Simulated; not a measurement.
The numbers below are computed, except where a source is named.
Species: the zinc ion Zn7+. Configuration: [Ar] 3d5. Level of theory: Dirac Kohn-Sham, PBEsol, spin-unpolarised, spherical densities, point nucleus; open shells fill j = l - 1/2 first (a radial shooting solver on a logarithmic mesh with Libxc functionals).

Normalised radial functions P(r) = r R(r) (large component), r in bohr:

r          2p3/2    3p3/2
0.003179  0.0078   0.0032
0.004107  0.0128   0.0052
0.005305  0.0209   0.0086
0.006853  0.0340   0.0139
0.008852  0.0549   0.0225
0.01143   0.0880   0.0360
0.01465   0.1373   0.0562
0.01893   0.2146   0.0876
0.02445   0.3293   0.1342
0.03158   0.4941   0.2008
0.0408    0.7203   0.2910
0.0527    1.0124   0.4048
0.06808   1.3587   0.5335
0.08794   1.7207   0.6533
0.1136    2.0262   0.7204
0.1467    2.1778   0.6738
0.1895    2.0882   0.4535
0.2448    1.7365   0.0393
0.3163    1.2092  -0.5054
0.4086    0.6756  -1.0217
0.5278    0.2868  -1.3127
0.6817    0.0863  -1.2646
0.8736    0.0179  -0.9507
1.128     0.0021  -0.5377
1.458     0.0001  -0.2192
1.883     0.0000  -0.0597
2.432     0.0000  -0.0097
3.142     0.0000  -0.0008
4.059     0.0000  0.0000
5.243     0.0000  0.0000

2p3/2: eigenvalue -1158.4 eV, 0 radial nodes, <r> = 0.199 bohr, 90 % of the charge inside 0.326 bohr. 3p3/2: eigenvalue -229.84 eV, 1 radial node at r = 0.250 bohr, <r> = 0.666 bohr, 90 % of the charge inside 1.01 bohr.

Time and hardware: the calculation behind this needed 0.07 s (wall time) on one thread (processor not recorded).
